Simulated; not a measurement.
## Ligand exchange: C3H7Br + BH2I → C3H7I + BH2Br

Species: C3H7Br (1-bromopropane) `CCCBr`, singlet; BH2I `BI`, singlet; C3H7I (1-iodopropane) `CCCI`, singlet; BH2Br `BBr`, singlet. The partners trade Br for I: C–Br and B–I bonds give way to C–I and B–Br.

Shapes, held fixed at every level: PBE0-D4/def2-TZVP. Flexible molecules stand in one conformer, not always the lowest. Programs: an electronic-structure code. Electronic energies: no zero-point or thermal term.

Problem. Estimate ΔE of this reaction.

Solution. The highest level, CCSD(T)/def2-TZVPP, gives ΔE = -22.1 kJ/mol; the levels span -23.6 to -21.0. The column of differences is taken from that level and isn't an error. No measured value is set beside it here. For atoms past krypton def2 sets carry core potentials with scalar relativity. Relativity is left out for Br. Outer-core shells of Br, I are correlated, in sets that cover them unevenly. Core time is wall time times threads, on shared x86 and Arm servers, and rough.

```
               level                    kind  ΔE (kJ/mol)  less CCSD(T)/def2-TZVPP core time (sum over the molecules)
   PBE-D4/def2-TZVPP                     GGA        -21.0                     +1.1                               21 s
r2SCAN-D4/def2-TZVPP                meta-GGA        -21.5                     +0.6                               41 s
  PBE0-D4/def2-TZVPP           global hybrid        -21.0                     +1.1                               23 s
  wB97X-V/def2-TZVPP  range-separated hybrid        -21.5                     +0.6                               64 s
   B2PLYP/def2-TZVPP           double hybrid        -22.0                     +0.1                               48 s
      MP2/def2-TZVPP     perturbation theory        -23.6                     -1.5                                  –
  CCSD(T)/def2-TZVPP   coupled cluster or CI        -22.1                      0.0                             17 min
```

Cost: 22 timed runs behind this (inputs of 4 to 11 atoms) needed 1.4 s to 3.4 min of wall time each (median 5 s), on 1 to 4 threads of Arm Neoverse V1 or Arm Neoverse V2 (where recorded). For example: PBE-D4/def2-TZVPP single point (3 runs), 1.4 to 2.6 s each on 2 to 4 threads; CCSD(T)/def2-TZVPP single point (3 runs), 4.1 s to 3.1 min each on 2 to 4 threads. The times give a sense of scale, and aren't a controlled comparison. Some hosts were shared, so the times are rough. The program was a development build.
